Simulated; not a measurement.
Reactions of BH₃O₂, SMILES `OBO`.

Calculated with an electronic-structure code (gas phase, PBE0-D4/def2-TZVP geometries, no zero-point term in ΔE). CBS: MP2 limit from def2 TZ/QZ plus the TZ coupled-cluster correction, frozen cores. Small cases extrapolate CCSD(T) itself. DFT in def2-TZVPP. Open shells (•) are unrestricted, without spin–orbit coupling. def2 core potentials past Kr. For Ge, In, Mo, Te outer-core shells are correlated without core-valence functions, which leaves a few kJ/mol of doubt a bond. Scalar relativity is left out up to krypton. One conformer a species, not always the lowest.

| reaction | PBE0-D4 (kJ/mol) | ωB97M-V (kJ/mol) | r2SCAN-D4 (kJ/mol) |
| --- | --- | --- | --- |
| `OBO` + `C[SiH2]B(C)C` → `C[SiH2]BO` + `CB(C)O` | 1 | -2 | 1 |
| `OBO` + `[CH3][GeH2][SH]` → `[CH3][GeH2][B](O)O` + H₂S | 69 | 71 | 70 |
| `OBO` + CH₃NH₂ → `CNBO` + H₂O | 12 | 15 | 16 |
| `OBO` + `NC(F)[SiH3]` → `OBC(F)[SiH3]` + `NO` | 323 | 326 | 330 |
| `OBO` + `[CH3][Mo](=[O])(=[O])[F]` → `OBF` + `[CH3][Mo](=[O])(=[O])[OH]` | 12 | 12 | 14 |
| `OBO` → `[BH]O`• + `[OH]`• | 629 | 648 | 622 |
| `OBO` + `[SH][In]([SH])[SH]` → `OBS` + `[OH][In]([SH])[SH]` | 131 | 132 | 127 |
| `OBO` + `C[Te][GeH3]` → `C[Te]B(O)O` + GeH₄ | 27 | 27 | 24 |
| `OBO` + `B[Si](C)(N)F` → `C[Si](N)(F)BO` + `BO` | -3 | -3 | 0 |
| `OBO` + HCl → `OBCl` + H₂O | 38 | 42 | 40 |

(1) Give the CCSD(T)/CBS values in the same order. (Best estimate.)

Largest T1 diagnostic: 0.025, for `[CH3][Mo](=[O])(=[O])[OH]`.

Extrapolated directly: `OBO` → `[BH]O`• + `[OH]`•; `OBO` + HCl → `OBCl` + H₂O.

## Answers

(1) The program gave: -2, 69, 12, 330, 9, 647, 127, 27, -2, 38 kJ/mol.

Wall times of runs on species here (2 to 16 atoms): PBE0-D4/def2-TZVPP single point (29 runs), 0.2 to 4.9 s each on 2 to 4 threads, plus one NVIDIA H100 GPU for one of the runs; PBE0-D4/def2-TZVP vibrational analysis (24 runs), 0.8 s to 3.3 min each on 2 to 4 threads. They ran on various AMD EPYC, Arm Neoverse and Intel Xeon processors (where recorded). Some hosts and some GPUs were shared, and the program was a development build.
